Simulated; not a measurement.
All-electron atom: Cf+ in [Hg] 5f10 6p5.5 7s1.5 (fractional occupations, a model configuration). Method: scalar-relativistic Kohn-Sham, LDA (Slater exchange, Perdew-Zunger correlation), spin-polarised, spherical densities, point nucleus; open shells are filled with parallel spins first (spin-orbit coupling, left out, can overturn this in heavy ions); computed with a radial shooting solver on a logarithmic mesh with Libxc functionals.

Local quantities along the radius. ELF = 1/(1 + alpha^2) is the electron localisation function; alpha = (tau - tau_W)/tau_unif compares the Pauli kinetic energy density with that of the uniform gas (summed over spins). tau is taken from the large components.

r (bohr)     ELF    alpha
0.0007057  1.000  0.01646
0.0008216  1.000  0.01770
0.0009641  1.000  0.01926
0.001131   1.000  0.02115
0.001328   0.999  0.02347
0.001558   0.999  0.02638
0.001814   0.999  0.02987
0.002129   0.999  0.03458
0.002498   0.998  0.04079
0.002931   0.998  0.04915
0.00344    0.996  0.06068
0.004037   0.994  0.07701
0.0047     0.990  0.09935
0.005515   0.982   0.1342
0.006472   0.966   0.1879
0.007595   0.931   0.2723
0.008913   0.859   0.4059
0.01038    0.736   0.5991
0.01218    0.562   0.8822
0.01429    0.410    1.198
0.01677    0.338    1.399
0.01968    0.358    1.339
0.02291    0.455    1.094
0.02688    0.597   0.8208
0.03155    0.708   0.6427
0.03702    0.748   0.5812
0.04344    0.706   0.6446
0.05058    0.581   0.8487
0.05935    0.414    1.189
0.06965    0.350    1.362
0.08174    0.443    1.122
0.09592    0.611   0.7987
0.1126     0.700   0.6549
0.131      0.654   0.7269
0.1538     0.460    1.083
0.1805     0.318    1.465
0.2118     0.419    1.178
0.2485     0.631   0.7640
0.2893     0.713   0.6337
0.3395     0.644   0.7438
0.3984     0.425    1.163
0.4675     0.298    1.535
0.5487     0.443    1.122
0.6387     0.616   0.7899
0.7496     0.619   0.7843
0.8796     0.520   0.9613
1.032      0.444    1.119
1.211      0.454    1.097
1.41       0.495    1.009
1.655      0.489    1.023
1.942      0.392    1.246
2.279      0.249    1.738
2.674      0.160    2.293
3.138      0.165    2.248
3.654      0.272    1.636
4.288      0.483    1.036
5.032      0.665   0.7101
5.905      0.734   0.6018
6.929      0.687   0.6755
8.067      0.498    1.003
9.466      0.189    2.071

On this mesh the ELF has minima near r = 0.017, 0.070, 0.18, 0.47, 1.0, 2.7 bohr, which separate the shells, and maxima near 0.037 (0.75), 0.11 (0.70), 0.29 (0.71), 0.75 (0.62), 1.4 (0.50), 5.9 (0.73).

The calculation behind this took 0.38 s of wall time on one thread of Arm Neoverse V2. The host was shared, so the time is rough.
